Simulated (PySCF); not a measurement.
Si2 (SMILES [Si]=[Si]), triplet, geometry from GFN2-xTB.

Input for PySCF:
```python
from pyscf import gto, scf, dft

mol = gto.M(
    atom='''
Si   -0.00000000   -0.00000000   -1.08705761
Si    0.00000000    0.00000000    1.08705761
''',
    basis='sto-3g',
    spin=2,
    verbose=4,
)

mf = dft.UKS(mol)
mf.xc = 'm062x'
mf.kernel()
```

### Question
Predict the <S^2> from M062X/STO-3G in PySCF.

### Answer
2.001

### Question
What is the computed nuclear repulsion energy (M062X/STO-3G)?

### Answer
47.7062 Eh

### Question
What is the computed HOMO energy (M062X/STO-3G)?

### Answer
-1.77 eV

### Question
Give the Mulliken (on the basis functions themselves) charges in atom order at the level M062X/STO-3G.

### Answer
Si1 0.00, Si2 0.00

### Question
What is the computed dipole moment (M062X/STO-3G)?

### Answer
0.00 D

### Question
Give the number of basis functions at the level M062X/STO-3G.

### Answer
18

These values belong to the state on which the SCF converged, which isn't shown to be the lowest.
